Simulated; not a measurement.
Species: Pa6+. Configuration: [Hg] 6p5. Method: scalar-relativistic Kohn-Sham, r2SCAN, spin-polarised, spherical densities, finite nucleus; open shells are filled with parallel spins first (spin-orbit coupling, left out, can overturn this in heavy ions); meta-GGA in the generalised Kohn-Sham scheme; Fermi nuclear charge, rms radius 5.6995 fm; computed with a radial shooting solver on a logarithmic mesh with Libxc functionals.

Unscreened Slater integrals over Kohn-Sham orbitals (cm^-1). They are taken over the spin-up orbitals.

| integral | value |
|---|---|
| F0(6p,6p) | 117600 |
| F2(6p,6p) | 65117 |
| F0(6p,6s) | 125510 |
| G1(6p,6s) | 80808 |
| F0(6p,5d) | 141110 |
| F2(6p,5d) | 50361 |
| G1(6p,5d) | 15520 |
| G3(6p,5d) | 14979 |
| F0(6s,6s) | 136370 |
| F0(6s,5d) | 159230 |
| G2(6s,5d) | 28232 |
| F0(5d,5d) | 220110 |
| F2(5d,5d) | 116920 |
| F4(5d,5d) | 79677 |

Derived for the open shells (J is the average intra-shell exchange parameter used in DFT+U). 6p: J = F2/5 = 13020 cm^-1.

The calculation behind this took 0.33 s (wall time) on one thread (processor not recorded).
